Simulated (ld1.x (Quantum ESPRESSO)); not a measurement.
## Yb (Z = 70): TM pseudisation with LDA (PZ), scalar-relativistic reference atom.

* Element: ytterbium (Yb)
* Generator: ld1.x (Quantum ESPRESSO) 7.5
* Type: norm-conserving Troullier–Martins (Kleinman–Bylander form)
* Functional: LDA (PZ)
* Relativity: scalar-relativistic
* Frozen core: [Xe]
* Valence charge: 16
* Reference configuration: 4f14 5d0 6s2 6p0
* Partial waves: 6s (bound): rc 3.05 bohr; 5d (bound, empty): rc 2.15 bohr; 4f (bound): rc 0.95 bohr; 6p (bound, empty): rc 3.80 bohr
* Local potential: the p channel
* Core correction: Bessel-smoothed model core, default radius (core density twice the valence density)

All-electron outer shells of the reference configuration (LDA (PZ), scalar-relativistic, ld1.x):

```json
{"shell": "5s", "level (eV)": "-55.09", "outermost node (bohr)": "0.58", "outermost maximum (bohr)": "1.07"}
{"shell": "5p", "level (eV)": "-27.58", "outermost node (bohr)": "0.62", "outermost maximum (bohr)": "1.24"}
{"shell": "6s", "level (eV)": "-4.08", "outermost node (bohr)": "1.46", "outermost maximum (bohr)": "3.20"}
{"shell": "4f", "level (eV)": "-3.24", "outermost node (bohr)": "–", "outermost maximum (bohr)": "0.49"}
{"shell": "6p", "level (eV)": "-1.16", "outermost node (bohr)": "1.81", "outermost maximum (bohr)": "4.66"}
{"shell": "5d", "level (eV)": "-0.83", "outermost node (bohr)": "0.70", "outermost maximum (bohr)": "2.12"}
```

(1) Does this generation succeed?

## Answers

(1) No. ld1.x (Quantum ESPRESSO) 7.5 stopped with "run_pseudo: Errors in PS-KS equation": the pseudo-atom solver did not find the valence states with the expected number of nodes, which is the usual sign of a ghost state.

Time and hardware: the run behind this lasted 1.3 s of wall time on one thread (processor not recorded).
